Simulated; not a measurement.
Results of a calculation; reference values are marked as such.
Q: Fm VII, 94 electrons, occupied as [Rn] 5f8. Code: a radial shooting solver on a logarithmic mesh with Libxc functionals. Model: scalar-relativistic Kohn-Sham, PBE, spin-polarised, spherical densities, finite nucleus; open shells are filled with parallel spins first (spin-orbit coupling, left out, can overturn this in heavy ions); Fermi nuclear charge, rms radius 5.89 fm (estimated from 0.836 A^(1/3) + 0.57 fm). Some entries of the table are withheld. Estimate them.

orbital  occ.  eigenvalue (eV)  r(max) (bohr)
1s down     1        -142648.5       0.006920
1s up       1        -142648.5       0.006920
2s up       1        -27638.35        0.04225
2s down     1        -27638.31        0.04225
2p up       3        -22236.30        0.03708
2p down     3        -22236.26        0.03708
3s up       1        -7227.270         0.1203
3s down     1        -7226.243         0.1203
3p up       3        -5755.729         0.1253
3p down     3        -5754.631         0.1253
3d up       5        -4638.548         0.1029
3d down     5        -4637.679         0.1029
4s up       1        -1993.089         0.2669
4s down     1        -1992.447         0.2669
4p up       3        -1513.876         0.2894
4p down     3        -1513.348         0.2895
4d up       5        -1088.270         0.2918
4d down     5        -1087.672         0.2919
4f up       7        -658.1768         0.2495
4f down     7        -657.2054         0.2496
5s up       1        -527.4334         0.5431
5s down     1        -524.3698         0.5423
5p up       3        -373.5109         0.6080
5p down     3        -369.6420         0.6067
5d up       5              (1)         0.6760
5d down     5              (2)         0.6742
6s up       1        -141.2335            (3)
6s down     1        -137.7401            (4)
6p up       3        -100.2007          1.312
6p down     3         -97.7463          1.323
5f up       7         -90.4497         0.7997
5f down     1         -86.1738         0.7986

A: 
(1) 5d up eigenvalue (eV): -226.8637
(2) 5d down eigenvalue (eV): -222.4716
(3) 6s up r(max) (bohr): 1.111
(4) 6s down r(max) (bohr): 1.116

The calculation behind this took 0.35 s of wall time on one thread (processor not recorded).
